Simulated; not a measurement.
Cl2H2SeSn, SMILES `[Cl][SnH]([Cl])[SeH]`. The species carries charge 0 and has multiplicity 1. Sn takes the def2 core potential.

Cartesian coordinates in Å:
```
Cl 0.5712 -2.1927 0.6843
Sn -0.4422 -0.1634 0.2067
Cl -1.2779 0.6719 2.1938
Se 1.2712 1.5031 -0.5344
H -1.7291 -0.4837 -0.8547
H 1.6068 0.6648 -1.6957
```

Question: What are the harmonic wavenumbers in cm⁻¹ at PBE0-D4/def2-TZVP (finite differences of forces, unscaled)? (Best estimate.)

Answer: the program gave: 65, 85, 110, 124, 253, 373, 383, 538, 567, 642, 1968, 2434.

Question: Is this a minimum?

Answer: Yes, all 12 modes are real.

Question: Give the ideal-gas thermochemistry at 298.15 K and 1 bar (rigid rotor, harmonic oscillator; point group C1, symmetry number 1).

Answer: Zero-point energy 45.1 kJ/mol; H(298) − E = 67.2 kJ/mol; entropy 386.7 J/(mol·K), of which translation 178.7, rotation 125.7, vibration 82.3; G(298) − E = -48.1 kJ/mol. Modes under 100 cm⁻¹ are hindered rotations or soft bends, so the harmonic entropy is rough.

Question: Rotational constants (cm⁻¹)?

Answer: 0.05669, 0.03173, 0.02313.

Wall times of runs on this molecule (6 atoms): PBE0-D4/def2-TZVP relaxation, 55 s; PBE0-D4/def2-TZVP vibrational analysis, 88 s. They ran on 4 threads (processor not recorded). The program was a development build.
